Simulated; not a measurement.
Ideal-gas functions of AlH3O2Si, SMILES `[OH][Al]1[O][SiH2]1` at 298.15 K and 1 bar, from a frequency run at PBE0-D4/def2-TZVP.

Molar mass 90.09 g/mol, point group Cs (symmetry number 1), electronic degeneracy 1, moments of inertia 24.2, 200.715, 219.138 u Å². Harmonic wavenumbers (cm⁻¹, unscaled): 150, 173, 271, 414, 428, 560, 601, 643, 793, 830, 956, 992, 2195, 2203, 3974.

Use S(trans) = R[1.5 ln M + 2.5 ln T − 1.1517]; rotational temperatures θ = 24.2544 K / I; S(rot) = R[ln(√π/σ · √(T³/θAθBθC)) + 1.5]; for each mode x = 1.438777 ν̃/T, S = R[x/(eˣ − 1) − ln(1 − e⁻ˣ)] and H = RT x/(eˣ − 1); 1 cm⁻¹ = 0.0119627 kJ/mol; R = 8.31446 J/(mol·K).

**Question.** By hand: the entropy, in J/(mol·K).

**Answer.** Translation 165.0. Rotation: θ = 1.0022, 0.1208, 0.1107 K, giving 106.2. Vibration, mode by mode: 11.18, 10.05, 6.65, 3.82, 3.62, 2.19, 1.87, 1.60, 0.89, 0.77, 0.47, 0.40, 0.00, 0.00, 0.00, in all 43.5. Electronic 0.0. Sum 314.7 J/(mol·K).

**Question.** By hand: H − E and G − E in kJ/mol, counted from the electronic energy.

**Answer.** Zero-point energy ½ × 15183 × 0.0119627 = 90.8; thermal vibration 7.9; translation, rotation and pV give 4 RT = 9.9. H − E = 108.6 kJ/mol, and G − E = 108.6 − 298.15 × 314.7/1000 = 14.8 kJ/mol.

Vibration gives 14 % of the entropy. The sum counts one conformer and one mirror image; others add a mixing term.

Wall times of runs on this molecule (7 atoms): PBE0-D4/def2-TZVP relaxation, 14 s; PBE0-D4/def2-TZVP vibrational analysis, 46 s. They ran on 2 threads of Intel Xeon 6975P-C. The hosts were shared with other jobs. The program was a development build.
